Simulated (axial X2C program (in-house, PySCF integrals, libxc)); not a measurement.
## How long does FrP⁺ take?

A bond scan computed with an in-house all-electron X2C program for linear molecules (integrals from PySCF). Basis: Fr dyall-cv3z [16s18p12d6f1g], P dyall-v3z [8s7p2d1f] (cores contracted in-house).

Input:
```json
{"zs": [87, 15], "q": 1, "bas": ["dyall-cv3z", "dyall-v3z"], "levels": ["PBE0", "HF", "PBEsol"], "cc": true, "r0": 3.2, "thr": -2.0, "nmax": 90, "npts": 10, "nst": 2, "ntry": 6}
```
```bash
python so2c.py task.json out
```

Keys: zs atomic numbers; q charge; bas basis sets; levels methods; cc coupled cluster on or off; r0 starting distance in Å; thr threshold in hartree for freezing inner shells (an s shell follows its p shell); nmax most natural virtual spinors; npts points on the curve; nst determinants followed; ntry starts of the search. HF also brings MP2.

Hardware: 1 thread of Arm Neoverse V1, on a shared host.

Wall time of one point of each curve, integrals apart:

```tsv
Hamiltonian	level	points	seconds a point
spin-free	PBE0	10	0.71
spin-free	HF	10	0.63
spin-free	CCSD(T) (13 electrons, 90 virtuals)	7	4.8
spin-free	PBEsol	10	0.34
2c	PBE0	10	1.1
2c	HF	10	1.5
2c	CCSD(T) (13 electrons, 90 virtuals)	7	7.2
2c	PBEsol	10	0.37
```

The rest:

Search with its distance optimisation 61 s, atoms 19 s, whole task 220 s. Coupled cluster runs on the points near the minimum only. The program drops outer points, and coupled cluster, when its time limit (not in the input) nears; MP2, further determinants and curves that did not converge are not in the table.
